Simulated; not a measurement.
Isolated molecules relaxed with PBE0-D4/def2-TZVP; ΔE leaves out vibrations. CBS: MP2 limit from def2 TZ/QZ plus the TZ coupled-cluster correction, frozen cores. This one scheme is used for every species. DFT in def2-TZVPP. Each species was taken in one conformer, which may not be the lowest.

Consider the substitution at a C–O bond: `N[SiH2]NCO` + NH₃ → `NCN[SiH2]N` + H₂O.

```
             level  ΔE (eV)
           ωB97X-V     0.04
           ωB97M-V     0.03
            r2SCAN     0.06
              PBE0     0.03
CCSD(T)/def2-TZVPP     0.01
     HF/def2-QZVPP     0.07
    MP2/def2-QZVPP    -0.04
     MP2/CBS(def2)    -0.05
```

**Question.** What does CCSD(T)/CBS give? (An estimate is asked.)

**Answer.** The program gave: -0.01 eV. The listed levels differ from it by 0.05, 0.04, 0.07, 0.04, 0.02, 0.08, -0.03, -0.04 eV.

Largest T1 diagnostic among the species: 0.011.

In def2-TZVPP, CCSD(T) changes the Hartree–Fock value by −0.06 eV (the triples alone add −0.00 eV) and MP2 changes it by −0.09 eV.

CCSD(T)/CBS has its own doubt, a few kJ/mol and more with outer-core shells, so smaller differences from it don't rank the levels.

Wall-clock times of runs on species here (3 to 14 atoms): B97M-V/def2-TZVPP single point (2 runs), 0.55 to 1.2 s each on 2 threads; CCSD(T)/def2-TZVPP single point (4 runs), 0.3 s to 5.4 min each on 2 to 4 threads. They ran on various AMD EPYC and Arm Neoverse processors (where recorded). Some hosts were shared with other jobs. The program was a development build.
